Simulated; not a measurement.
Consider the formal hydrolysis of a Ge–O bond: `C[O][Ge]([CH3])([OH])[Cl]` + H₂O → `[CH3][Ge]([OH])([OH])[Cl]` + CH₃OH.

Program: an electronic-structure code. Geometries: PBE0-D4/def2-TZVP. ΔE: electronic, gas phase. CBS: MP2 limit from def2 TZ/QZ plus the TZ coupled-cluster correction, frozen cores. This one scheme is used for every species. Functionals use def2-TZVPP. B3LYP here is the variant with VWN-RPA as its local correlation; programs differ in this. For Ge outer-core shells are correlated without core-valence functions, which leaves a few kJ/mol of doubt a bond. Scalar relativity is left out up to krypton. Each species was taken in one conformer, which may not be the lowest.

(1) Is it downhill or uphill in electronic energy at CCSD(T)/CBS, and by how much? (An estimate is asked.)

(2) What do these levels give: r2SCAN-D4, PBE0-D4, B3LYP-D4, ωB97M-V, PBE0, B3LYP, HF/def2-TZVPP, MP2/def2-TZVPP, SCS-MP2/def2-TZVPP, CCSD/def2-TZVPP, MP2/def2-QZVPP, SCS-MP2/def2-QZVPP? (Best estimate.)

Largest T1 diagnostic among the species: 0.011.

## Answers

(1) The calculation gave: Uphill: ΔE = +1.6 kcal/mol.

(2) Computed: r2SCAN-D4 0.5, PBE0-D4 0.5, B3LYP-D4 0.9, ωB97M-V 0.6, PBE0 -0.5, B3LYP -0.7, HF/def2-TZVPP -1.0, MP2/def2-TZVPP 1.6, SCS-MP2/def2-TZVPP 1.0, CCSD/def2-TZVPP 0.9, MP2/def2-QZVPP 1.8, SCS-MP2/def2-QZVPP 1.2 kcal/mol.

In def2-TZVPP, CCSD(T) changes the Hartree–Fock value by +2.3 kcal/mol (the triples alone add +0.4 kcal/mol) and MP2 changes it by +2.6 kcal/mol. The D4 term adds +1.7 kcal/mol with B3LYP and +1.0 kcal/mol with PBE0; it sums over pairs of atoms, weighted by their polarisabilities, and B3LYP, whose exchange is more repulsive, gets the larger term.

Wall times of runs on species here (3 to 13 atoms): PBE0-D4/def2-TZVPP single point (4 runs), 0.2 to 7.5 s each on 2 to 4 threads, plus one NVIDIA H100 GPU for one of the runs; CCSD(T)/def2-QZVPP single point (2 runs), 1.4 to 87 s each on 2 threads. The processor was AMD EPYC 7R13 (where recorded). Some hosts and some GPUs were shared with other jobs. The program was a development build.
